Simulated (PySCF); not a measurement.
Order these species by their calculated properties.

Each SMILES stands for a single optimised conformer of the isolated species, non-relativistic unless stated. Electronic properties by PySCF.

Dipoles, sizes and rotational constants follow the conformer. The torsions of the flexible species, by atom-mapped SMILES:
- `[NH2:1][c:2]1[cH:3][cH:4][cH:5][s:6]1`: H–N1–C2–C3 -161°, H–N1–C2–C3 -26°
- `[CH2:1]=[C:2]([CH3:3])[SiH2:4][C@@H:5]([F:6])/[CH:7]=[N:8]\[CH3:9]`: C1–C2–Si4–C5 -92°, C2–Si4–C5–F6 -68°, Si4–C5–C7–N8 80°
- `[CH3:1][C:2]1=[C:3]([F:4])[C:5]/1=[CH:6]\[CH:7]1[CH2:8][CH2:9][CH2:10]1`: C5–C6–C7–C8 -126°
- `[CH2:1]=[C:2]1[CH2:3][C@@H:4]([S:5][C:6]([F:7])([F:8])[F:9])[C@@H:10]1[F:11]`: C3–C4–S5–C6 -76°, C4–S5–C6–F7 -57°
- `[CH2:1]=[C:2]([F:3])[Si@@H:4]1[CH2:5][C@@H:6]1[N:7]([CH3:8])[CH3:9]`: C1–C2–Si4–C5 36°, C5–C6–N7–C8 75°
- `[CH3:1][O:2][CH2:3][C@H:4]([CH3:5])[OH:6]`: C1–O2–C3–C4 -179°, O2–C3–C4–C5 180°, H–O6–C4–C3 -47°
- `[NH2:1][C:2](=[O:3])[C:4]1=[CH:5][CH2:6][CH:7]=[CH:8][O:9]1`: N1–C2–C4–C5 180°, H–N1–C2–O3 180°, H–N1–C2–O3 0°
- `[NH2:1][c:2]1[cH:3][cH:4][s:5][cH:6]1`: H–N1–C2–C3 -163°, H–N1–C2–C3 -30°
- `[CH3:1][P:2]([CH2:3][PH2:4])[CH2:5][PH2:6]`: C1–P2–C3–P4 85°, C1–P2–C5–P6 -69°, H–P4–C3–P2 -46°, H–P4–C3–P2 46°, H–P6–C5–P2 -160°, H–P6–C5–P2 -68°
- `[CH2:1]=[CH:2][c:3]1[o:4][n:5][cH:6][c:7]1[O:8][CH3:9]`: C1–C2–C3–O4 0°, C6–C7–O8–C9 0°
- `[CH3:1][CH2:2][O:3][CH2:4][O:5][CH3:6]`: C1–C2–O3–C4 -179°, C2–O3–C4–O5 68°, O3–C4–O5–C6 67°

Question: Rank by dipole moment, highest first (PBE0/pcSseg-1 at GFN2-xTB geometries).
A. `C=C1C[C@@H](SC(F)(F)F)[C@@H]1F`
B. `C=C([SiH2][C@H](/C=N\C)F)C`
C. `NC1=CC=CS1`
D. `CC1=C(F)C/1=C\C1CCC1`

Answer: D (2.35 D), A (2.17 D), B (1.95 D), C (1.78 D).

Q: Give the two extremes of that set in atomic units.

A: `Nc1cccs1`: 0.70 au; `CC1=C(F)C/1=C\C1CCC1`: 0.92 au.

Question: Rank by HOMO energy, highest first (PBE0/pcSseg-1 at GFN2-xTB geometries).
A. `CC(=C)[SiH2][C@@H](F)/C=N\C`
B. `Nc1cccs1`
C. `C=C(F)[Si@@H]1C[C@@H]1N(C)C`
D. `C1(C[C@@H](SC(F)(F)F)[C@@H]1F)=C`

Answer: B (-5.63 eV), C (-6.21 eV), A (-6.95 eV), D (-7.67 eV).

Q: By how much do the two ends of that ranking differ?

A: By 2.04 eV, between `Nc1cccs1` and `C=C1C[C@@H](SC(F)(F)F)[C@@H]1F`.

Question: Rank by lowest triplet excitation (Tamm–Dancoff), highest first (TDA B3LYP/def2-SVPD at GFN2-xTB geometries).
A. `CP(CP)CP`
B. `NC(=O)C1=CCC=CO1`
C. `C=CC1=C(OC)C=NO1`
D. `COC[C@H](C)O`
E. `Nc1cscc1`

Answer: D (6.77 eV), A (5.11 eV), E (3.48 eV), B (3.28 eV), C (2.76 eV).

Q: By how much do the two ends of that ranking differ?

A: By 4.01 eV, between `COC[C@H](C)O` and `C=Cc1oncc1OC`.

Question: Rank by smallest rotational constant, highest first (GFN2-xTB).
A. `C=C(F)[Si@@H]1C[C@@H]1N(C)C`
B. `c1sccc1N`
C. `C1(OC=CCC=1)C(=O)N`
D. `CCOCOC`
E. `C=C1C[C@@H](SC(F)(F)F)[C@@H]1F`
F. `CP(CP)CP`
G. `COC[C@@H](O)C`
H. `Nc1cccs1`

Answer: H (2.032 GHz), B (1.879 GHz), D (1.716 GHz), G (1.646 GHz), C (0.940 GHz), A (0.754 GHz), F (0.683 GHz), E (0.468 GHz).

Q: By how much do the two ends of that ranking differ?

A: By 1.564 GHz, between `Nc1cccs1` and `C=C1C[C@@H](SC(F)(F)F)[C@@H]1F`.

Question: Rank by static isotropic polarisability, highest first (B3LYP/def2-SVPD at GFN2-xTB geometries).
A. `NC1=CSC=C1`
B. `C=CC1=C(OC)C=NO1`
C. `PCP(C)CP`
D. `NC(=O)C1=CCC=CO1`
E. `COC[C@H](C)O`

Answer: C (118.3 au), B (92.1 au), D (83.5 au), A (72.8 au), E (62.1 au).

Question: Rank by lowest singlet excitation, highest first (TDDFT B3LYP/def2-SVPD at GFN2-xTB geometries).
A. `c1c(csc1)N`
B. `C1CC=COC=1C(N)=O`
C. `CP(CP)CP`
D. `C=Cc1oncc1OC`
E. `COC[C@H](C)O`

Answer: E (6.91 eV), C (5.83 eV), A (4.79 eV), D (4.51 eV), B (4.35 eV).

Q: Give the two extremes of that set as wavelengths.

A: `NC(=O)C1=CCC=CO1`: 285 nm; `COC[C@H](C)O`: 179 nm.

Run times: 11 timed runs behind this (inputs of 11 to 21 atoms) took 9.2 s to 1.9 min of wall time each (median 47 s), on one thread of AMD EPYC 7R43 or Intel Xeon 6975P-C (where recorded). Of these: PBE0/pcSseg-1 NMR shielding (5 runs, 11 to 21 atoms), 9.2 to 64 s each; TDDFT B3LYP/def2-SVPD (5 runs, 11 to 17 atoms), 15 s to 1.9 min each. This isn't a like-for-like benchmark. Some hosts were shared with other jobs.
